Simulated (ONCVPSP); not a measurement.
## curium, ONCV: configuration errors across variants

* Element: Cm
* Generator: ONCVPSP 4.0.1
* Type: optimised norm-conserving Vanderbilt (ONCV)
* Functional: PBE
* Relativity: fully relativistic
* Frozen core: [Xe] 4f14 5d10
* Valence charge: 18
* Reference configuration: 5f7 6s2 6p6 6d1 (charge +2)
* Partial waves: 6s: rc 2.10 bohr, ncon 4, nbas 7, qcut 6.2 1/bohr, 2 projectors, debl 1.5 Ha; 6p: rc 1.65 bohr, ncon 5, nbas 10, qcut 5.5 1/bohr, 2 projectors, debl 3.2 Ha; 6d: rc 3.50 bohr, ncon 5, nbas 10, qcut 4.7 1/bohr, 2 projectors, debl 3.8 Ha; 5f: rc 1.55 bohr, ncon 4, nbas 9, qcut 13 1/bohr, 2 projectors, debl 1.6 Ha
* Local potential: polynomial inside 1.45 bohr (lpopt 1, dvloc0 -1 Ha)
* Core correction: Teter function, fcfact 3, rcfact 1.65

Open shells are filled in proportion to 2j + 1.

In the s channel the program set the typed energies aside and used -2.558, 0.050 Ha.

All-electron excitation energies from the reference (eV): (1) 5f7 6s2 6p6 6d1 7s2 -19.988; (2) 5f7 6s2 6p6 6d1 7s1 -12.835; (3) 5f7 6s2 6p6 6d0 18.715; (4) 5f7 6s2 6p6 6d1 7p2 -12.825.

2 further variants failed, have other tests or another functional or relativity, and are left out.

A true bound ghost makes a file unfit for plane-wave use even where its test errors are small: the radial tests pick states by their node count and pass the ghost by.

Errors AE − PS in meV (a dash: test not solved or not reliable):

| change | (1) | (2) | (3) | (4) | bound ghosts | GHOST(+) flags above zero |
| --- | --- | --- | --- | --- | --- | --- |
| base | -7.7 | -2.9 | -22 | +0.3 | none | s |
| s: ncon 3, nbas 6 | -6.9 | -2.4 | -22 | +0.3 | none | s |
| f: qcut 12.5 | -7.8 | -2.9 | -21 | +0.3 | none | s |
| local potential polynomial inside 1.35 bohr (lpopt 5, dvloc0 2 Ha) | -14 | -5.5 | -21 | +0.5 | s | p3/2, p1/2 |
| core correction Teter function, fcfact 5.3, rcfact 1.65 | -13 | -5.1 | -32 | -0.5 | none | s |
| p: rc 2.44 | -7.6 | -2.8 | -22 | +5.0 | none | s, p3/2 |
| f: qcut 8.2 | -6.7 | -2.4 | -18 | +0.5 | none | s |

Task: Give the same row for: core correction Teter function, fcfact 1.75, rcfact 1.75.

Result: -11, -4.4, -25, 0.0; bound ghosts: none; GHOST(+) flags above zero: s.

Time and hardware: 7 timed runs behind this took 11 to 12 s of wall time each (median 12 s), on one thread (processor not recorded).
